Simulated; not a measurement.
Computed with an electronic-structure code on PBE0-D4/def2-TZVP structures; ΔE is electronic, products minus reactants. CCSD(T)/CBS adds triple-zeta CCSD(T) − MP2 to the extrapolated MP2 energy (def2 sets, frozen cores). Functionals use def2-TZVPP. B3LYP here is the variant with VWN-RPA as its local correlation; programs differ in this. For Ge outer-core shells are correlated without core-valence functions, which leaves a few kJ/mol of doubt a bond. Scalar relativity is left out up to krypton. Each species was taken in one conformer, which may not be the lowest.

Consider the cleavage of the Si–Si bond: `N=C=C[SiH2][SiH3]` + `[OH][GeH2][O][SiH3]` → `[SiH3][O][GeH2][O][SiH3]` + `N=C=C[SiH3]`.

| level | ΔE (kcal/mol) | difference from CCSD(T)/CBS |
| --- | --- | --- |
| PBE-D4 | -17.2 | 6.6 |
| PBE0-D4 | -19.4 | 4.4 |
| ωB97X-V | -23.2 | 0.6 |
| ωB97M-V | -24.3 | -0.5 |
| PBE | -16.8 | 7.0 |
| r2SCAN | -21.6 | 2.2 |
| PBE0 | -19.1 | 4.7 |
| B3LYP | -23.2 | 0.6 |
| HF/def2-TZVPP | -30.1 | -6.3 |
| MP2/def2-TZVPP | -25.3 | -1.5 |
| CCSD(T)/def2-TZVPP | -23.8 | 0.0 |
| HF/def2-QZVPP | -30.7 | -6.9 |
| MP2/def2-QZVPP | -25.5 | -1.7 |
| HF/CBS(def2) | -30.8 | -7.0 |
| MP2/CBS(def2) | -25.3 | -1.5 |
| CCSD/CBS(def2) | -24.7 | -0.9 |
| CCSD(T)/CBS | -23.8 | 0 |

Largest T1 diagnostic among the species: 0.015.

In def2-TZVPP, CCSD(T) changes the Hartree–Fock value by +6.3 kcal/mol (the triples alone add +0.9 kcal/mol) and MP2 changes it by +4.8 kcal/mol. From PBE to PBE0 (25 % exact exchange), in def2-TZVPP and without D4, ΔE moves by −2.2 kcal/mol.

CCSD(T)/CBS has its own doubt, a few kJ/mol and more with outer-core shells, so smaller differences from it don't rank the levels.

Wall-clock times of runs on species here (9 to 13 atoms): PBE-D4/def2-TZVPP single point (4 runs), 1.6 to 2.8 s each; wB97X-V/def2-TZVPP single point (4 runs), 4.5 to 9 s each; MP2/def2-QZVPP single point (4 runs), 15 to 26 s each; PBE0-D4/def2-TZVP vibrational analysis (3 runs), 99 s to 2.3 min each. They ran on 2 to 8 threads of various AMD EPYC, Arm Neoverse and Intel Xeon processors. The hosts were shared, and the program was a development build.
